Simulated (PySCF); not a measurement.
Cl$_{2}$Hg, charge +2, triplet, geometry from GFN2-xTB of the parent state (such geometries of metal compounds can be far from the true shape) (a state made from the parent by changing its charge; the spin is typed, not shown lowest) (core potentials on Hg); HF/def2-SVP (PySCF).

The PySCF input:
```python
from pyscf import gto, scf

mol = gto.Mole()
mol.atom = '''
    Hg    0.00000000    0.00000000    0.00000000
    Cl   -0.00000000   -0.00000000   -2.41313779
    Cl    0.00000000    0.00000000    2.41313779
'''
mol.basis = 'def2-svp'
mol.ecp = {'Hg': 'def2-svp'}
mol.charge = 2
mol.spin = 2
mol.verbose = 4
mol.build()

mf = scf.UHF(mol)
mf.kernel()
mf.analyze()
```

The log (banner, timings and long lists left out):

```
PySCF version 2.14.0

[INPUT] verbose = 4
[INPUT] num. atoms = 3
[INPUT] num. electrons = 52
[INPUT] charge = 2
[INPUT] spin (= nelec alpha-beta = 2S) = 2
[INPUT] symmetry False subgroup None
[INPUT] Mole.unit = angstrom
[INPUT] Symbol           X                Y                Z      unit          X                Y                Z       unit  Magmom
[INPUT]  1 Hg     0.000000000000   0.000000000000   0.000000000000 AA    0.000000000000   0.000000000000   0.000000000000 Bohr   0.0
[INPUT]  2 Cl     0.000000000000   0.000000000000  -2.413137790000 AA    0.000000000000   0.000000000000  -4.560169523938 Bohr   0.0
[INPUT]  3 Cl     0.000000000000   0.000000000000   2.413137790000 AA    0.000000000000   0.000000000000   4.560169523938 Bohr   0.0

nuclear repulsion = 180.804681859273
number of shells = 28
number of NR pGTOs = 129
number of NR cGTOs = 68
basis = def2-svp
ecp = {'Hg': 'def2-svp'}

******** <class 'pyscf.scf.uhf.UHF'> ********
method = UHF
initial guess = minao
damping factor = 0
level_shift factor = 0
DIIS = <class 'pyscf.scf.diis.CDIIS'>
diis_start_cycle = 1
diis_space = 8
diis_damp = 0
SCF conv_tol = 1e-09
SCF conv_tol_grad = None
SCF max_cycles = 50
direct_scf = True
direct_scf_tol = 1e-13
number electrons alpha = 27  beta = 25
Set gradient conv threshold to 3.16228e-05
init E= -1058.98750266045

cycle= 1 E= -1069.69001254695  delta_E= -10.7  |g|= 1.02  |ddm|= 11.6
cycle= 2 E= -1069.72578585078  delta_E= -0.0358  |g|=    1  |ddm|= 2.56
cycle= 3 E= -1070.20552261265  delta_E= -0.48  |g|= 0.103  |ddm|= 1.02
cycle= 4 E= -1070.21988967233  delta_E= -0.0144  |g|= 0.0355  |ddm|= 0.264
cycle= 5 E= -1070.22326506409  delta_E= -0.00338  |g|= 0.00775  |ddm|= 0.154
cycle= 6 E= -1070.22339881919  delta_E= -0.000134  |g|= 0.00259  |ddm|= 0.0262
cycle= 7 E= -1070.22341155268  delta_E= -1.27e-05  |g|= 0.00123  |ddm|= 0.00846
cycle= 8 E= -1070.22341663899  delta_E= -5.09e-06  |g|= 0.000603  |ddm|= 0.00778
cycle= 9 E= -1070.22341766889  delta_E= -1.03e-06  |g|= 0.000148  |ddm|= 0.00399
cycle= 10 E= -1070.2234177381  delta_E= -6.92e-08  |g|= 3.98e-05  |ddm|= 0.00114
cycle= 11 E= -1070.2234177406  delta_E= -2.5e-09  |g|= 1.05e-05  |ddm|= 0.000134
cycle= 12 E= -1070.22341774082  delta_E= -2.24e-10  |g|= 2.52e-06  |ddm|= 4.97e-05
Extra cycle  E= -1070.22341774085  delta_E= -2.73e-11  |g|= 2.97e-06  |ddm|= 8.18e-06
converged SCF energy = -1070.22341774085  <S^2> = 2.0562108  2S+1 = 3.0372427
**** SCF Summaries ****
Total Energy =                       -1070.223417740850437
Nuclear Repulsion Energy =             180.804681859273359
One-electron Energy =                -1873.109100471726833
Two-electron Energy =                  622.081000871603010
Two-electron Coulomb Energy =          689.473951054700137
DFT Exchange-Correlation Energy =      -67.392950183097128
**** MO energy ****
                             alpha | beta                alpha | beta
MO #1   energy= -105.355547081593  | -105.341105191874  occ= 1 | 1
MO #2   energy= -105.355487701161  | -105.341047035339  occ= 1 | 1
MO #3   energy= -11.1101168206702  | -11.095617523527   occ= 1 | 1
MO #4   energy= -11.1101053402111  | -11.0956123194094  occ= 1 | 1
MO #5   energy= -8.59039317397182  | -8.56905833842772  occ= 1 | 1
MO #6   energy= -8.59039316301909  | -8.56905126247113  occ= 1 | 1
MO #7   energy= -8.59039211601551  | -8.55733229576407  occ= 1 | 1
MO #8   energy= -8.59039210506275  | -8.55733228903408  occ= 1 | 1
MO #9   energy= -8.57842295784534  | -8.55733130463125  occ= 1 | 1
MO #10  energy= -8.57841583871502  | -8.55733129790117  occ= 1 | 1
MO #11  energy= -5.61897024748316  | -5.61382817705675  occ= 1 | 1
MO #12  energy= -3.61966975458906  | -3.60893133653936  occ= 1 | 1
MO #13  energy= -3.6094609598357   | -3.60358079621209  occ= 1 | 1
MO #14  energy= -3.60946095983562  | -3.60358079621203  occ= 1 | 1
MO #15  energy= -1.62205136027902  | -1.49568460078224  occ= 1 | 1
MO #16  energy= -1.6127350978495   | -1.47528161318348  occ= 1 | 1
MO #17  energy= -1.20470539958192  | -1.18972235306435  occ= 1 | 1
MO #18  energy= -1.18864559850622  | -1.17315030010876  occ= 1 | 1
MO #19  energy= -1.18864559850614  | -1.17315030010875  occ= 1 | 1
MO #20  energy= -1.17017401242399  | -1.16916009669294  occ= 1 | 1
MO #21  energy= -1.17017401242376  | -1.16916009669274  occ= 1 | 1
MO #22  energy= -1.00203230089145  | -0.963634337346387 occ= 1 | 1
MO #23  energy= -1.00203230088982  | -0.94565852476411  occ= 1 | 1
MO #24  energy= -0.989471758182761 | -0.757368578457344 occ= 1 | 1
MO #25  energy= -0.989471758181243 | -0.757368578457105 occ= 1 | 1
MO #26  energy= -0.980696848199591 | -0.625792617933307 occ= 1 | 0
MO #27  energy= -0.978955641381866 | -0.625792617932999 occ= 1 | 0
MO #28  energy= -0.440725943000601 | -0.431461086311245 occ= 0 | 0
MO #29  energy= -0.301240835686458 | -0.297877427084576 occ= 0 | 0
MO #30  energy= -0.301240835686332 | -0.297877427084554 occ= 0 | 0
MO #31  energy= -0.179900938953443 | -0.175218888772403 occ= 0 | 0
MO #32  energy= -0.143996007528911 | -0.145875002337312 occ= 0 | 0
MO #33  energy= 0.127328142630156  | 0.147601993471244  occ= 0 | 0
MO #34  energy= 0.127328142630264  | 0.147601993471267  occ= 0 | 0
MO #35  energy= 0.171348209740442  | 0.168924008396526  occ= 0 | 0

spin_pop of  0 Hg 5s        0.00003
spin_pop of  0 Hg 6s       -0.07359
spin_pop of  0 Hg 7s       -0.00096
spin_pop of  0 Hg 8s       -0.00008
spin_pop of  0 Hg 9s       -0.00005
spin_pop of  0 Hg 10s       -0.00089
spin_pop of  0 Hg 5px      -0.00041
spin_pop of  0 Hg 5py      -0.00041
spin_pop of  0 Hg 5pz       0.00030
spin_pop of  0 Hg 6px      -0.01095
spin_pop of  0 Hg 6py      -0.01095
spin_pop of  0 Hg 6pz      -0.00396
spin_pop of  0 Hg 7px      -0.01316
spin_pop of  0 Hg 7py      -0.01316
spin_pop of  0 Hg 7pz       0.00015
spin_pop of  0 Hg 5dxy      0.01538
spin_pop of  0 Hg 5dyz      0.05299
spin_pop of  0 Hg 5dz^2     0.00343
spin_pop of  0 Hg 5dxz      0.00341
spin_pop of  0 Hg 5dx2-y2    0.05274
spin_pop of  0 Hg 6dxy     -0.00036
spin_pop of  0 Hg 6dyz     -0.00543
spin_pop of  0 Hg 6dz^2    -0.00343
spin_pop of  0 Hg 6dxz     -0.00341
spin_pop of  0 Hg 6dx2-y2   -0.00596
spin_pop of  0 Hg 5f-3     -0.00000
spin_pop of  0 Hg 5f-2     -0.00015
spin_pop of  0 Hg 5f-1     -0.00002
spin_pop of  0 Hg 5f+0     -0.00015
spin_pop of  0 Hg 5f+1     -0.00000
spin_pop of  0 Hg 5f+2     -0.00000
spin_pop of  0 Hg 5f+3     -0.00000
spin_pop of  1 Cl 1s       -0.00000
spin_pop of  1 Cl 2s       -0.00000
spin_pop of  1 Cl 3s        0.00490
spin_pop of  1 Cl 4s       -0.00058
spin_pop of  1 Cl 2px       0.00000
spin_pop of  1 Cl 2py       0.00000
spin_pop of  1 Cl 2pz       0.00000
spin_pop of  1 Cl 3px       0.48843
spin_pop of  1 Cl 3py       0.48859
spin_pop of  1 Cl 3pz       0.02798
spin_pop of  1 Cl 4px       0.00110
spin_pop of  1 Cl 4py       0.00112
spin_pop of  1 Cl 4pz       0.00000
spin_pop of  1 Cl 3dxy     -0.00000
spin_pop of  1 Cl 3dyz     -0.00076
spin_pop of  1 Cl 3dz^2    -0.00028
spin_pop of  1 Cl 3dxz     -0.00099
spin_pop of  1 Cl 3dx2-y2   -0.00000
spin_pop of  2 Cl 1s       -0.00000
spin_pop of  2 Cl 2s       -0.00000
spin_pop of  2 Cl 3s        0.00490
spin_pop of  2 Cl 4s       -0.00058
spin_pop of  2 Cl 2px       0.00000
spin_pop of  2 Cl 2py       0.00000
spin_pop of  2 Cl 2pz       0.00000
spin_pop of  2 Cl 3px       0.48844
spin_pop of  2 Cl 3py       0.48858
spin_pop of  2 Cl 3pz       0.02798
spin_pop of  2 Cl 4px       0.00110
spin_pop of  2 Cl 4py       0.00112
spin_pop of  2 Cl 4pz       0.00000
spin_pop of  2 Cl 3dxy     -0.00000
spin_pop of  2 Cl 3dyz     -0.00076
spin_pop of  2 Cl 3dz^2    -0.00028
spin_pop of  2 Cl 3dxz     -0.00099
spin_pop of  2 Cl 3dx2-y2   -0.00000
In total            27.00000 | 25.00000

WARN: System has nonzero charge 2; the dipole moment is origin-dependent.
Location of origin: [0. 0. 0.]

Dipole moment(X, Y, Z, Debye):  0.00000,  0.00000,  0.00001
```
